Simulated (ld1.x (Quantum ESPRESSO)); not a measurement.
## Cutoff test, Th (Z = 90), TM

| Quantity | Value |
| --- | --- |
| Element | thorium |
| Generator | ld1.x (Quantum ESPRESSO) 7.5 |
| Type | norm-conserving Troullier–Martins (Kleinman–Bylander form) |
| Functional | PBEsol |
| Relativity | scalar-relativistic |
| Frozen core | [Xe] 4f14 5d10 6s2 |
| Valence charge | 10 |
| Reference configuration | 5f0 6p6 6d2 7s2 7p0 |
| Partial waves | 7s (bound): rc 3.45 bohr; 6d (bound): rc 4.20 bohr; 5f (bound, empty): rc 1.65 bohr; 6p (bound): rc 2.54 bohr |
| Local potential | the p channel |
| Core correction | Bessel-smoothed model core inside 1.20 bohr |

The pseudo-atom Hamiltonian at the reference potential is diagonalised in spherical Bessel functions j_l(qr) that vanish at 20 bohr, with q² up to the cutoff. All-electron valence levels (Ry): 7s -0.3269, 6d -0.2280, 5f -0.2821, 6p -1.7161, 7p -0.0903.

Task: How do the lowest levels (Ry) of each channel move with the cutoff, and are there ghosts?

Result:

```
cutoff (Ry)     s #1     s #2    s #3     d #1    d #2     f #1     p #1     p #2  Σ f·Δε (mRy)
          8  -0.6082  -0.3266  0.0027  -0.2263  0.0501   0.0959  -1.6985  -0.0936         109.8
         10  -0.6090  -0.3268  0.0027  -0.2279  0.0500   0.0958  -1.6989  -0.0943         103.8
         12  -0.6154  -0.3268  0.0027  -0.2280  0.0500   0.0958  -1.7027  -0.0943          80.5
         15  -0.6250  -0.3268  0.0027  -0.2280  0.0500   0.0957  -1.7114  -0.0947          28.4
         18  -0.6324  -0.3269  0.0027  -0.2280  0.0500   0.0956  -1.7146  -0.0951           9.5
         21  -0.6331  -0.3269  0.0027  -0.2280  0.0500   0.0956  -1.7155  -0.0953           3.9
         25  -0.6331  -0.3269  0.0027  -0.2280  0.0500   0.0954  -1.7156  -0.0953           3.4
         30  -0.6335  -0.3269  0.0027  -0.2280  0.0500   0.0950  -1.7158  -0.0953           1.9
         35  -0.6340  -0.3269  0.0027  -0.2280  0.0500   0.0931  -1.7161  -0.0954           0.4
         40  -0.6341  -0.3269  0.0027  -0.2280  0.0500   0.0723  -1.7161  -0.0954           0.1
         45  -0.6341  -0.3269  0.0027  -0.2280  0.0500  -0.0471  -1.7161  -0.0954           0.1
        400  -0.6342  -0.3269  0.0027  -0.2280  0.0500  -0.2821  -1.7161  -0.0954           0.0
```

Result: ghost state, extra bound levels that the all-electron valence spectrum of the same l lacks: s at -8.6 eV (a true bound ghost makes a file unfit for plane-wave use); 10 mRy is reached at 18 Ry and 1 mRy at 35 Ry.

The cutoffs count occupied waves only; the empty 5f level needs 80 Ry at the loose tolerance. 3 of 7 tests not solved or not reliable.

Cost: the calculation behind this took 3 s (wall time) on one thread (processor not recorded).
